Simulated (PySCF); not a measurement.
Isomers of C4H6FNO, one GFN2-xTB conformer each. Single-point energies are computed at PBE0/pcSseg-1 (PySCF, gas phase, no added dispersion term), electronic only.

```tsv
SMILES	GFN2-xTB relative energy (kcal/mol)
CO[C@@H](F)CC#N	16.4
CC(=O)N/C=C/F	0.0
C=C(F)CNC=O	9.9
CO[C@@](C)(F)C#N	21.3
```

Conformers: `[CH3:1][O:2][C@@H:3]([F:4])[CH2:5][C:6]#[N:7]` with C1–O2–C3–F4 70°, O2–C3–C5–C6 76°; `[CH3:1][C:2](=[O:3])[NH:4]/[CH:5]=[CH:6]/[F:7]` with C1–C2–N4–C5 180°, C2–N4–C5–C6 180°; `[CH2:1]=[C:2]([F:3])[CH2:4][NH:5][CH:6]=[O:7]` with C1–C2–C4–N5 -106°, C2–C4–N5–C6 108°, C4–N5–C6–O7 4°; `[CH3:1][O:2][C@@:3]([CH3:4])([F:5])[C:6]#[N:7]` with C1–O2–C3–C4 179°.

What does PBE0/pcSseg-1 give for the same structures?

```
          SMILES  PBE0/pcSseg-1 E (Eh)  PBE0/pcSseg-1 (kcal/mol)  GFN2-xTB (kcal/mol)  point group
   CC(=O)N/C=C/F            -385.38211                       0.0                  0.0           Cs
     C=C(F)CNC=O            -385.37708                       3.2                  9.9           C1
 CO[C@@H](F)CC#N            -385.36490                      10.8                 16.4           C1
CO[C@@](C)(F)C#N            -385.35903                      14.5                 21.3           C1
```

Both levels put the same isomer lowest; measured from each level's own lowest isomer, the values differ by up to 6.8 kcal/mol (CO[C@@](C)(F)C#N: 21.3 against 14.5). As drawn, the lowest has a C=O bond, an N–H bond and a C(=O)–N unit, which the highest lacks; the highest has a C≡N group, which the lowest lacks.

Which frontier levels, dipoles and rotational constants go with these structures?

| SMILES | HOMO (eV, PBE0/pcSseg-1) | LUMO (eV) | dipole (D) | A, B, C (MHz) |
| --- | --- | --- | --- | --- |
| CC(=O)N/C=C/F | -6.59 | -0.17 | 4.51 | 8953, 1122, 1003 |
| C=C(F)CNC=O | -7.60 | 0.01 | 2.28 | 5464, 1563, 1338 |
| CO[C@@H](F)CC#N | -8.88 | 0.66 | 2.93 | 4511, 1710, 1327 |
| CO[C@@](C)(F)C#N | -9.06 | 0.06 | 2.43 | 3068, 2654, 1991 |

Timing: 4 timed runs behind this (PBE0/pcSseg-1 NMR shielding; inputs of 13 atoms) took 12 to 18 s of wall time each, on one thread of Arm Neoverse V2 or Intel Xeon 6975P-C (where recorded). Some hosts were shared with other jobs.
